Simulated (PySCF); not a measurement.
Structure elucidation problem

An unknown has the formula C7H10N2Si. Its calculated NMR data are:

1H NMR (600 MHz, computed): δ 10.40 (br s, 1H), 9.06 (s, 1H), 9.02 (d, 1H), 8.22 (d, 1H), 8.04 (t, 1H), 7.40 (m, 1H), 4.75 (t, 2H), 1.97 (m, 2H).

13C{1H} NMR (computed): δ 174.0 (CH), 161.0 (CH), 157.8 (CH), 149.5 (CH), 131.2 (C), 127.6 (CH), 32.6 (CH2).

A single conformation, no solvent model, rapidly exchanging positions averaged, relativity neglected. Geometry from GFN2-xTB; shielding tensors at PBE0/pcSseg-1 (GIAO); PySCF 2.14.0 with density-fitted response routines.

Shifts are taken against calculated references (same method and geometry level): 1H and 13C against TMS.

**Question.** Which candidate is it?
A. [H]/N=C\C[SiH2]c1cccnc1
B. C=Nc1ccccc1N[SiH3]
C. C=Cc1nncc(C)c1[SiH3]
D. [H]/N=C\c1cccc(N[SiH3])c1

**Answer.** A. 

1. Rings plus π bonds: 5 (1 ring in the answer).
2. 7 carbon signals for 7 carbons: no two carbons are equivalent.
3. Carbon types of the structure: 1 × C, 5 × CH, 1 × CH2, leaving 3 H on heteroatoms.
4. δC 174.0: C=N carbon.
5. δC 161.0, 157.8: aromatic CH next to a ring nitrogen; the adjacent pyridine-type nitrogen withdraws density from it.
6. δC 131.2: substituted aromatic carbon.
7. δH 10.40: hydrogen on an imine nitrogen; labile proton, position sensitive to the medium.
8. δH 9.06, 9.02: hydrogen on an aromatic CH next to a ring nitrogen; ring current plus the neighbouring ring nitrogen.

The others: [H]/N=C\c1cccc(N[SiH3])c1 would give 6 signals for carbon-bound and other non-exchanging H, not 7; C=Cc1nncc(C)c1[SiH3] would give 6 signals for carbon-bound and other non-exchanging H, not 7; C=Nc1ccccc1N[SiH3] has carbons computed at 153.2, 139.0, 139.0, 132.9, 120.5, 119.9, 119.8, with a different DEPT pattern.

OH and NH positions are those of a molecule without intermolecular hydrogen bonds; in solution they move with solvent, concentration and temperature, and exchange usually removes their couplings. Shifts are as computed. Against solution values, carbons near 30 ppm lie about +3 ppm off and those near 130 ppm about +5 ppm. Of 1211 compounds with measured shifts, 218 miss one by over three times the rms of a fit or turn the order of signals round; such compounds aren't used in these exercises. No couplings were computed; multiplicities are counted from neighbouring protons, with m where these are inequivalent, close in shift, in a saturated or five-membered ring or joined by F or P, and br s for small geminal =CH2 splittings.

Time and hardware: 4 timed runs behind this (PBE0/pcSseg-1 NMR shielding; inputs of 20 atoms) needed 42 s to 3.1 min of wall time each, on one thread of Arm Neoverse V1 or Intel Xeon at 2.5 GHz (where recorded). Some hosts were shared with other jobs.
